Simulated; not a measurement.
Species: Li2Cl2, net charge 0, singlet state. 
Geometry from a B3LYP-D3(BJ)/def2-TZVP optimisation:
```
Li
Cl 1 2.1942
Li 2 2.1942 1 71.55
Cl 3 2.1942 2 108.45 1 0.00
```

Basis-set convergence of Hartree-Fock and CCSD(T) correlation energies (hartree) with the program. Valence correlation only, unless marked. No spin-orbit coupling. Non-relativistic.

```json
[
 {"basis": "def2-SVP", "functions": "54", "E(HF)": "-933.84093", "E(corr, CCSD(T))": "-0.30606", "rough core time": "under 20 s"},
 {"basis": "def2-TZVPP", "functions": "122", "E(HF)": "-934.16007", "E(corr, CCSD(T))": "-0.45487", "rough core time": "under 20 s"},
 {"basis": "def2-QZVPP", "functions": "210", "E(HF)": "-934.18807", "E(corr, CCSD(T))": "-0.50241", "rough core time": "30 s"}
]
```

Extrapolating the two largest sets (X = 3 and 4) as X^-3: E(corr) = (64·(-0.50241) - 27·(-0.45487))/37 = -0.5371 Eh, an estimate of the basis-set limit. The largest set recovers 93.5 % of it, the smallest 57.0 %.
